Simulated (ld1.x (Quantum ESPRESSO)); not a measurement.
## beryllium (Be): ultrasoft pseudisation with PBE, scalar-relativistic reference atom.

| Quantity | Value |
| --- | --- |
| Element | Be (Z = 4) |
| Generator | ld1.x (Quantum ESPRESSO) 7.5 |
| Type | ultrasoft |
| Functional | PBE |
| Relativity | scalar-relativistic |
| Frozen core | [He] |
| Valence charge | 2 |
| Reference configuration | 2s1.5 2p0.5 |
| Partial waves | 2s (bound): rcut 1.20, rcutus 1.35 bohr; 2s channel at 1.1 Ry: rcut 1.20, rcutus 1.35 bohr; 2p (bound): rcut 4.10, rcutus 4.75 bohr; 2p channel at 1 Ry: rcut 4.10, rcutus 4.75 bohr |
| Local potential | all-electron potential smoothed inside 2.80 bohr (lloc = -1) |
| Core correction | none |
| Augmentation charge | PSQ, radius 1.35 bohr |

All-electron outer shells of the reference configuration (PBE, scalar-relativistic, ld1.x):

| shell | level (eV) | outermost node (bohr) | outermost maximum (bohr) |
| --- | --- | --- | --- |
| 1s | -106.96 | – | 0.27 |
| 2s | -5.91 | 0.59 | 2.04 |
| 2p | -2.30 | – | 2.26 |

(1) Does this generation succeed?

## Answers

(1) No. ld1.x (Quantum ESPRESSO) 7.5 stopped with "find_q: problem finding q": no Bessel wave vectors were found that match the logarithmic derivative at the chosen radius.

The calculation behind this lasted 0.08 s of wall time on one thread (processor not recorded).
